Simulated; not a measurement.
```yaml
crystal:
  periodic: [false, false, false]
  atoms:
    - {symbol: Ru, position_ang: [0.585297, -0.127867, 0.213059]}
    - {symbol: Ru, position_ang: [-1.193794, -0.459130, 1.066957]}
    - {symbol: H, position_ang: [0.608496, 0.587007, -1.280016]}
basis:
  gaussian: {orbitals: def2-mTZVP}
total_charge: -1
hamiltonian: {xc: {name: B3LYP-D3}}
output: {forces: true}
```

```sh
$ dft run in.yaml --threads 4 --pin off --events-out ev --progress --plain --max-ram 3916MiB
```

Output, abridged:

```
Error: YAML parse error: error: line 10 column 19: hamiltonian.xc: no functional is named "B3LYP-D3"; the names, which are not case-sensitive, are SVWN5, SPW92, PBE, PBE0, PBEsol, revPBE, revPBE0, RPBE, rPW86-PBE, HSE06, wPBEh, LC-wPBE, HISS, HF, BLYP, B3LYP, B3LYP5, BHLYP, CAM-B3LYP, r2SCAN, r2SCANh, r2SCAN0, r2SCAN50, B97, wB97, wB97X, wB97X-V, B97M-V, wB97M-V, B2PLYP, B2GP-PLYP, PBE0-DH, PBE-QIDH
 8 |   gaussian: {orbitals: def2-mTZVP}
 9 | total_charge: -1
10 | hamiltonian: {xc: {name: B3LYP-D3}}
11 | output: {forces: true}
```

In this input the method's name isn't one that the program takes here. The program refused the input.

The run behind this (3 atoms in its input) lasted 0.05 s of wall time on 4 threads of Arm Neoverse V2. The host was shared, and the program was a development build.
